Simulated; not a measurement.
**Ligand exchange: GeH2(CH3)(SH) + BH(CH3)(SH) → GeH2(SH)2 + BH(CH3)2**

Species: GeH2(CH3)(SH), singlet; BH(CH3)(SH), singlet; GeH2(SH)2, singlet; BH(CH3)2, singlet. The partners trade CH3 for SH: Ge–CH3 and B–SH bonds give way to Ge–SH and B–CH3.

Shapes, held fixed at every level: PBE0-D4/def2-TZVP. Flexible molecules stand in one conformer, not always the lowest. Programs: an electronic-structure code. The zero-point and thermal change to 298 K, harmonic and unscaled (PBE0-D4/def2-TZVP), is -2.6 kJ/mol.

Q: Estimate ΔH(298 K) of this reaction.

A: The highest level, CCSD(T)/def2-TZVPP, gives ΔH(298 K) = +37.3 kJ/mol; the levels span +27.5 to +40.5. The column of differences is taken from that level and isn't an error. No measured value is set beside it here. Relativity is left out for Ge. Outer-core shells of Ge are correlated, in sets that cover them unevenly. Core time is wall time times threads, on shared x86 and Arm servers, and rough.

| level | kind | ΔH(298 K) (kJ/mol) | less CCSD(T)/def2-TZVPP | core time (sum over the molecules) |
| --- | --- | --- | --- | --- |
| r2SCAN-D4/def2-TZVPP | meta-GGA | +32.0 | -5.3 | 35 s |
| BHLYP-D4/def2-TZVPP | global hybrid | +27.5 | -9.8 | 24 s |
| r2SCAN0-D4/def2-TZVPP | global hybrid | +31.3 | -6.0 | 39 s |
| wB97X-V/def2-TZVPP | range-separated hybrid | +31.8 | -5.5 | 60 s |
| CCSD/def2-SVP | coupled cluster or CI | +40.5 | +3.2 | – |
| CCSD/def2-TZVPP | coupled cluster or CI | +35.4 | -1.9 | – |
| CCSD(T)/def2-TZVPP | coupled cluster or CI | +37.3 | 0.0 | 4.3 min |

Timing: 28 timed runs behind this (inputs of 7 to 10 atoms) needed 1.2 to 91 s of wall time each (median 4.4 s), on 2 to 4 threads of AMD EPYC 7R13 or Arm Neoverse V2 (where recorded), plus one NVIDIA H100 GPU for one of the runs. Some hosts and some GPUs were shared with other jobs. The program was a development build.
